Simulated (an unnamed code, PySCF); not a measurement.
This triplet is an excited state, 3.00 eV above the relaxed singlet at the level frozen-core CCSD(T)/cc-pVTZ // B3LYP-D3(BJ)/def2-TZVP (unnamed code).

B3LYP has the VWN-RPA correlation part, as in Gaussian. 

Method: B3LYP-D3(BJ)/def2-TZVP (PySCF).

```python
import json, numpy as np
from pyscf import gto, dft
from fastk import lowrank_exchange
atoms = """
F     -1.584117    -0.399185     0.000006
Ge    -0.191131     0.674665    -0.000001
Cl     1.775247    -0.275480    -0.000006
"""
def scf(charge, spin, dm0=None):
    mol = gto.M(atom=atoms, basis='def2-tzvp', ecp={}, charge=charge, spin=spin, verbose=4, max_memory=1680)
    mf = dft.KS(mol, xc='b3lyp').density_fit(auxbasis="def2-universal-jkfit")
    mf.disp = 'd3bj'
    mf.grids.level = 3
    mf.conv_tol = 1e-8
    mf.max_cycle = 60
    mf.kernel(dm0)
    if not mf.converged:
        mf = mf.newton().run(mf.mo_coeff, mf.mo_occ).undo_soscf()
    return mf
mf = scf(0, 2)
lowrank_exchange(mf)  # same exchange matrices as the stock routine, built faster for response steps
mo, _, stable, _ = mf.stability(return_status=True)
if not stable:
    mf.kernel(mf.make_rdm1(mo, mf.mo_occ))
e, occ = np.ravel(mf.mo_energy), np.ravel(mf.mo_occ)
ev = 27.211386245988
occupied, empty = np.sort(e[occ > 0]) * ev, np.sort(e[occ == 0]) * ev
print("highest occupied levels (eV):", np.round(occupied[-6:], 3))
print("lowest empty levels (eV):", np.round(empty[:6], 3))
res = dict(converged=bool(mf.converged), energy=mf.e_tot, dispersion=float(mf.get_dispersion()) if mf.do_disp() else 0.0, nlc=bool(mf.do_nlc()), nao=mf.mol.nao, cycles=mf.cycles,
           occupied=occupied[-8:].tolist(), empty=empty[:8].tolist(), dipole=mf.dip_moment().tolist(), s2=float(mf.spin_square()[0]),
           mulliken=mf.mulliken_pop(verbose=3)[1].tolist(), meta_lowdin=mf.mulliken_meta(verbose=3)[1].tolist())
res["spin_pop"] = mf.mulliken_spin_pop(verbose=3)[1].tolist()
json.dump(res, open("result.json", "w"))
```

Output (fastk is a local helper that only speeds up exchange builds; the second block of atomic charges is the meta-Löwdin one):

```
nuclear repulsion = 242.549566275521
number of shells = 40
number of NR pGTOs = 209
number of NR cGTOs = 116
basis = def2-tzvp
ecp = {}

******** <class 'pyscf.df.df_jk.DFUKS'> ********
method = DFUKS
initial guess = minao
damping factor = 0
level_shift factor = 0
DIIS = <class 'pyscf.scf.diis.CDIIS'>
diis_start_cycle = 1
diis_space = 8
diis_damp = 0
SCF conv_tol = 1e-08
SCF conv_tol_grad = None
SCF max_cycles = 60
direct_scf = False
number electrons alpha = 30  beta = 28
XC library pyscf.dft.libxc version 7.1.2
    S. Lehtola, C. Steigemann, M. J. T. Oliveira, and M. A. L. Marques,  SoftwareX 7, 1–5 (2018)
XC functionals = b3lyp
    P. J. Stephens, F. J. Devlin, C. F. Chabalowski, and M. J. Frisch,  J. Phys. Chem. 98, 11623 (1994)
radial grids:
    Treutler-Ahlrichs [JCP 102, 346 (1995); DOI:10.1063/1.469408] (M4) radial grids

becke partition: Becke, JCP 88, 2547 (1988); DOI:10.1063/1.454033
grids dens level: 3
symmetrized grids: False
small_rho_cutoff = 0
tot grids = 53784
******** <class 'pyscf.df.df.DF'> ********
auxbasis = def2-universal-jkfit
Calc dispersion correction with DFTD3.
Parameters: xc=b3lyp, version=d3bj, atm=False
init E= -2636.65449423719
  alpha nocc = 30  HOMO = -0.0996365792557228  LUMO = -0.0327048389031753
  beta  nocc = 28  HOMO = -0.379402169665966  LUMO = -0.275006080292052

WARN: HOMO -0.0996365792557228 >= LUMO -0.275006080292052

cycle= 1 E= -2637.01521433544  delta_E= -0.361  |g|= 0.683  |ddm|= 1.39
  alpha nocc = 30  HOMO = -0.201058587435739  LUMO = -0.0283727309248682
  beta  nocc = 28  HOMO = -0.279015060179223  LUMO = -0.231226549382687

WARN: HOMO -0.201058587435739 >= LUMO -0.231226549382687

cycle= 2 E= -2636.38149589033  delta_E= 0.634  |g|= 1.54  |ddm|= 1.19
  alpha nocc = 30  HOMO = -0.189306321909569  LUMO = -0.0257755732650881
  beta  nocc = 28  HOMO = -0.333032848878921  LUMO = -0.239841837261714

WARN: HOMO -0.189306321909569 >= LUMO -0.239841837261714

cycle= 3 E= -2637.11505311605  delta_E= -0.734  |g|= 0.287  |ddm|= 0.85
  alpha nocc = 30  HOMO = -0.180840703166822  LUMO = -0.0157394452756423
  beta  nocc = 28  HOMO = -0.362103208147339  LUMO = -0.229505318444396

WARN: HOMO -0.180840703166822 >= LUMO -0.229505318444396

cycle= 4 E= -2637.14015583962  delta_E= -0.0251  |g|= 0.0642  |ddm|=  0.2
  alpha nocc = 30  HOMO = -0.187809058853581  LUMO = -0.016327652384332
  beta  nocc = 28  HOMO = -0.351631332636218  LUMO = -0.227499269957448

WARN: HOMO -0.187809058853581 >= LUMO -0.227499269957448

cycle= 5 E= -2637.14134899807  delta_E= -0.00119  |g|= 0.0274  |ddm|= 0.0746
  alpha nocc = 30  HOMO = -0.185740680709699  LUMO = -0.0156010165631129
  beta  nocc = 28  HOMO = -0.356675350075953  LUMO = -0.225531234082879

WARN: HOMO -0.185740680709699 >= LUMO -0.225531234082879

cycle= 6 E= -2637.14171999652  delta_E= -0.000371  |g|= 0.00857  |ddm|= 0.0304
  alpha nocc = 30  HOMO = -0.185912996160539  LUMO = -0.0154769572074507
  beta  nocc = 28  HOMO = -0.354610083014089  LUMO = -0.224618750123774

WARN: HOMO -0.185912996160539 >= LUMO -0.224618750123774

cycle= 7 E= -2637.14176358386  delta_E= -4.36e-05  |g|= 0.00136  |ddm|= 0.00922
  alpha nocc = 30  HOMO = -0.186060120061228  LUMO = -0.0155051216900248
  beta  nocc = 28  HOMO = -0.354863813106218  LUMO = -0.224679795312618

WARN: HOMO -0.186060120061228 >= LUMO -0.224679795312618

cycle= 8 E= -2637.141765148  delta_E= -1.56e-06  |g|= 0.000546  |ddm|= 0.00238
  alpha nocc = 30  HOMO = -0.18604124553633  LUMO = -0.015476560268327
  beta  nocc = 28  HOMO = -0.354815644161461  LUMO = -0.224617459764218

WARN: HOMO -0.18604124553633 >= LUMO -0.224617459764218

cycle= 9 E= -2637.14176534491  delta_E= -1.97e-07  |g|= 0.000185  |ddm|= 0.000701
  alpha nocc = 30  HOMO = -0.186055826871744  LUMO = -0.0154877019241049
  beta  nocc = 28  HOMO = -0.354834706402444  LUMO = -0.224622308395936

WARN: HOMO -0.186055826871744 >= LUMO -0.224622308395936

cycle= 10 E= -2637.14176538301  delta_E= -3.81e-08  |g|= 5.98e-05  |ddm|= 0.000385
  alpha nocc = 30  HOMO = -0.186054185904609  LUMO = -0.0154820696931924
  beta  nocc = 28  HOMO = -0.354823289737534  LUMO = -0.224625099636846

WARN: HOMO -0.186054185904609 >= LUMO -0.224625099636846

cycle= 11 E= -2637.14176538626  delta_E= -3.25e-09  |g|= 2.19e-05  |ddm|= 0.000106
  alpha nocc = 30  HOMO = -0.186055526845607  LUMO = -0.0154860971888218
  beta  nocc = 28  HOMO = -0.354826963082023  LUMO = -0.224627607522393

WARN: HOMO -0.186055526845607 >= LUMO -0.224627607522393

Extra cycle  E= -2637.14176538664  delta_E= -3.73e-10  |g|= 1.94e-05  |ddm|= 4.41e-05
converged SCF energy = -2637.14176538664  <S^2> = 2.0038586  2S+1 = 3.0025713
uhf_internal: lowest eigs of H = [0.14712986 0.15696457 0.18196608]
<class 'pyscf.df.df_jk.DFUKS'> wavefunction is stable in the internal stability analysis
highest occupied levels (eV): [-10.017  -9.949  -9.736  -9.655  -9.086  -5.063]
lowest empty levels (eV): [-6.112 -1.964 -1.135 -0.421 -0.196  0.525]
Calc dispersion correction with DFTD3.
Parameters: xc=b3lyp, version=d3bj, atm=False
Dipole moment(X, Y, Z, Debye):  0.53811,  1.49316, -0.00000
 ** Mulliken atomic charges   ( Nelec_alpha | Nelec_beta ) **
charge of  0F =     -0.32516  (     4.73570      4.58945 )
charge of  1Ge =      0.50991  (    16.51294     14.97714 )
charge of  2Cl =     -0.18476  (     8.75135      8.43340 )
 ** Mulliken pop alpha/beta on meta-lowdin orthogonal AOs **
 ** Mulliken atomic charges   ( Nelec_alpha | Nelec_beta ) **
charge of  0F =     -0.43692  (     4.80498      4.63194 )
charge of  1Ge =      0.60373  (    16.45532     14.94095 )
charge of  2Cl =     -0.16681  (     8.73970      8.42711 )
 ** Mulliken Spin Density (per atom)  **
spin density of  0 F =      0.14625
spin density of  1 Ge =      1.53580
spin density of  2 Cl =      0.31795
```

Cost: very roughly 60 core-seconds.
